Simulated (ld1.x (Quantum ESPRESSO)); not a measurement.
## PBE PAW dataset for Pu (Z = 94), fully relativistic all-electron reference.

* Element: plutonium (Pu)
* Generator: ld1.x (Quantum ESPRESSO) 7.5
* Type: PAW
* Functional: PBE
* Relativity: fully relativistic
* Frozen core: [Rn]
* Valence charge: 8
* Reference configuration: 5f6 6d0 7s2 7p0
* Partial waves: 7s (bound): rcut 3.05, rcutus 3.55 bohr; 7s channel at 3.1 Ry: rcut 3.05, rcutus 3.55 bohr; 7p (bound, empty): rcut 3.10, rcutus 4.30 bohr; 7p channel at 2.35 Ry: rcut 3.10, rcutus 4.30 bohr; 6d (bound, empty): rcut 2.45, rcutus 2.85 bohr; 6d channel at 0.4 Ry: rcut 2.45, rcutus 2.85 bohr; 5f (bound): rcut 1.45, rcutus 1.55 bohr; 5f channel at 0.6 Ry: rcut 1.45, rcutus 1.55 bohr
* Local potential: all-electron potential smoothed inside 3.70 bohr (lloc = -1)
* Core correction: Bessel-smoothed model core inside 1.40 bohr
* Augmentation charge: BG, radius 1.40 bohr

Open shells are filled in proportion to 2j + 1 (rel_dist='average').

Question: Does this generation succeed?

Answer: No. ld1.x (Quantum ESPRESSO) 7.5 stopped with "new_paw_hamiltonian: negative rho": the spherical valence density built from the smooth waves and the augmentation charge turned negative at some radius.

Cost: the run behind this lasted 0.48 s of wall time on one thread (processor not recorded).
